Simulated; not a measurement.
Results of a calculation; reference values are marked as such.
Species: neutral francium. Configuration: [Rn] 6d1 (not the ground configuration). Code: a radial shooting solver on a logarithmic mesh with Libxc functionals. Model: scalar-relativistic Kohn-Sham, LDA (Slater exchange, Perdew-Wang correlation), spin-polarised, spherical densities, finite nucleus; open shells are filled with parallel spins first (spin-orbit coupling, left out, can overturn this in heavy ions); Fermi nuclear charge, rms radius 5.6951 fm.

Normalised radial functions P(r) = r R(r), r in bohr:

```
   r/bohr * 5d down (the largest magnitude, 1.1, reaches the edge; | marks zero)
 0.001349                             *
 0.001888                             *
 0.002642                             *
 0.003697                             *
 0.005215                             *
 0.007298                             *
  0.01021                             *
  0.01429                             *
  0.02016                             |*
  0.02821                             | *
  0.03947                             |   *
  0.05523                             |      *
  0.07791                             |         *
    0.109                             |         *
   0.1526                             |  *
   0.2135                     *       |
   0.3011              *              |
   0.4214                       *     |
   0.5897                             |             *
   0.8251                             |                          *
    1.164                             |                       *
    1.629                             |           *
    2.279                             |   *
    3.189                             |*
    4.499                             *
    6.295                             *
    8.809                             *
    12.33                             *
    17.39                             *
    24.33                             *
```

5d down: eigenvalue -58.151 eV, 2 radial nodes at r = 0.169, 0.470 bohr, <r> = 1.03 bohr, 90 % of the charge inside 1.52 bohr.

Time and hardware: the calculation behind this needed 0.46 s of wall time on one thread of Arm Neoverse N1. The host was shared with other jobs.
